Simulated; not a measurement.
**A basis-limit estimate, worked out**

The pair of NH$_{4}$⁺ (SMILES [NH4+], atoms 1–5) and C$_{6}$H$_{6}$ (SMILES c1ccccc1, atoms 6–17), both closed shells, in one local arrangement (a lower one may exist), relaxed at PBE0-D4/def2-TZVP:

| atom | x (Å) | y (Å) | z (Å) |
| --- | --- | --- | --- |
| N1 | -0.2671 | 0.0038 | -2.0494 |
| H2 | -0.3590 | -0.8412 | -2.6119 |
| H3 | -1.1307 | 0.1768 | -1.5279 |
| H4 | -0.0515 | 0.8006 | -2.6472 |
| H5 | 0.4720 | -0.1191 | -1.3286 |
| C6 | 1.4604 | 0.2530 | 0.6166 |
| C7 | 0.9997 | -1.0609 | 0.6811 |
| C8 | -0.3519 | -1.3142 | 0.8962 |
| C9 | -1.2415 | -0.2559 | 1.0465 |
| C10 | -0.7818 | 1.0567 | 0.9821 |
| C11 | 0.5681 | 1.3116 | 0.7683 |
| H12 | 2.5181 | 0.4500 | 0.4815 |
| H13 | 1.6992 | -1.8846 | 0.5935 |
| H14 | -0.7053 | -2.3359 | 0.9752 |
| H15 | -2.2887 | -0.4538 | 1.2466 |
| H16 | -1.4712 | 1.8802 | 1.1305 |
| H17 | 0.9313 | 2.3328 | 0.7471 |

Both fragments are computed in the basis of the whole pair.

Basis: def2-TZVPPD and def2-QZVPPD; cores frozen in the correlated methods.

Energies in eV:

| quantity | pair | first fragment | second fragment |
| --- | --- | --- | --- |
| Hartree–Fock, triple zeta (X = 3) | -7819.85847 | -1539.21983 | -6280.02703 |
| Hartree–Fock, quadruple zeta (X = 4) | -7820.18132 | -1539.29035 | -6280.28045 |
| MP2 correlation, X = 3 | -32.38425 | -6.24407 | -25.90175 |
| MP2 correlation, X = 4 | -34.34271 | -6.64308 | -27.44115 |
| CCSD(T) correlation, X = 3 | -35.01503 | -6.84210 | -27.98109 |

**Question.** Work out the interaction energy at the basis limit: extrapolate Hartree–Fock as E(X) = E∞ + A exp(−7.88 √X) and the MP2 correlation as E(X) = E∞ + B X^−2.97 (the exponents that Neese and Valeev fitted for def2-TZVPP and QZVPP, reused here for the diffuse sets), then add CCSD(T) − MP2 in triple zeta.

**Answer.** Each step is linear, so take the differences first (pair − first fragment − second fragment): Hartree–Fock -0.61161 (X = 3) and -0.61052 (X = 4); MP2 correlation -0.23843 and -0.25848; CCSD(T) correlation -0.19184.
Two points give E∞ = E(4) + w [E(4) − E(3)], with w = 1/(exp(7.88 (2 − √3)) − 1) = 0.1377 for Hartree–Fock and w = 1/((4/3)^2.97 − 1) = 0.7407 for the correlation.
Hartree–Fock: -0.61052 + 0.1377 × 0.00109 = -0.6104 eV.
MP2 correlation: -0.25848 + 0.7407 × (-0.02005) = -0.2733 eV.
CCSD(T) − MP2: -0.19184 − (-0.23843) = 0.0466 eV.
Sum: -0.6104 + (-0.2733) + 0.0466 = -0.8371 eV, or -19.30 kcal/mol. Plain CCSD(T) in triple zeta gives -0.8034 eV, so the larger basis shifts the result by -0.0337 eV.

The T1 diagnostic stays at or below 0.011. The restricted Hartree–Fock reference is unstable towards an unrestricted one at one or more of these structures.

For scale, one of the runs: CCSD(T)/def2-TZVPPD, 429 basis functions, launched by `dft run in.yaml --threads 2 --pin off --events-out ev --progress --plain --max-ram 22528MiB --backend cuda --devices 0, --max-vram 18GiB`. Hardware: 2 CPU threads of an AMD EPYC 7R13 and a share of one NVIDIA H100, shared host. Wall time 46 s; peak host memory 2.3 GiB.
